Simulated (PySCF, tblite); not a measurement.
Isomers of CH10N2OSi2. Computed with GFN2-xTB (tblite): harmonic, unscaled wavenumbers at the GFN2-xTB geometry, gas phase. Errors from tens to a few hundred cm⁻¹ against measured bands are possible. Modes of hydrogen on silicon can be 10 to 20 % off. One conformer each.

Electronic energies: PBE0/pcSseg-1 single points on the GFN2-xTB geometries (PySCF, gas phase).

```tsv
SMILES	electronic energy, lowest = 0 (kcal/mol)
CN[Si@@H](N)O[SiH3]	0.0
N[Si](N)(O)C[SiH3]	1.4
CO[SiH2][SiH](N)N	38.4
CN[SiH2]N[SiH2]O	15.9
```

Problem. How do GFN2-xTB zero-point energies change the relative energies?

Solution. 
```json
{"SMILES": "CN[Si@@H](N)O[SiH3]", "ZPE (kcal/mol)": "72.5", "of it from modes above 1550 cm⁻¹": "40.5", "electronic (kcal/mol)": "0.0", "with ZPE, lowest = 0 (kcal/mol)": "0.0", "lowest mode (cm⁻¹)": "13i", "rings": "0"}
{"SMILES": "N[Si](N)(O)C[SiH3]", "ZPE (kcal/mol)": "72.9", "of it from modes above 1550 cm⁻¹": "43.3", "electronic (kcal/mol)": "1.4", "with ZPE, lowest = 0 (kcal/mol)": "1.8", "lowest mode (cm⁻¹)": "34", "rings": "0"}
{"SMILES": "CN[SiH2]N[SiH2]O", "ZPE (kcal/mol)": "72.7", "of it from modes above 1550 cm⁻¹": "40.7", "electronic (kcal/mol)": "15.9", "with ZPE, lowest = 0 (kcal/mol)": "16.1", "lowest mode (cm⁻¹)": "43", "rings": "0"}
{"SMILES": "CO[SiH2][SiH](N)N", "ZPE (kcal/mol)": "73.4", "of it from modes above 1550 cm⁻¹": "41.9", "electronic (kcal/mol)": "38.4", "with ZPE, lowest = 0 (kcal/mol)": "39.3", "lowest mode (cm⁻¹)": "10", "rings": "0"}
```

The zero-point energies span 0.9 kcal/mol, from `CN[Si@@H](N)O[SiH3]` to `CO[SiH2][SiH](N)N`. Slightly imaginary modes are left out of the zero-point energy: `CN[Si@@H](N)O[SiH3]` 13.3i cm⁻¹. The order is unchanged.

Problem. And how do the electronic energies of GFN2-xTB itself compare?

Solution. `CN[Si@@H](N)O[SiH3]` 0.0; `N[Si](N)(O)C[SiH3]` 49.8; `CN[SiH2]N[SiH2]O` 16.5; `CO[SiH2][SiH](N)N` 50.8 kcal/mol, lowest = 0. Against the energies above, taken from the same isomer `CN[Si@@H](N)O[SiH3]`, the largest difference is 48.4 kcal/mol.

Wall time of the runs with 16 atoms in the input: PBE0/pcSseg-1 NMR shielding in PySCF (4 runs), 16 to 38 s each. They ran on one thread of Arm Neoverse N1 or Arm Neoverse V2. The hosts were shared, so the times are rough.
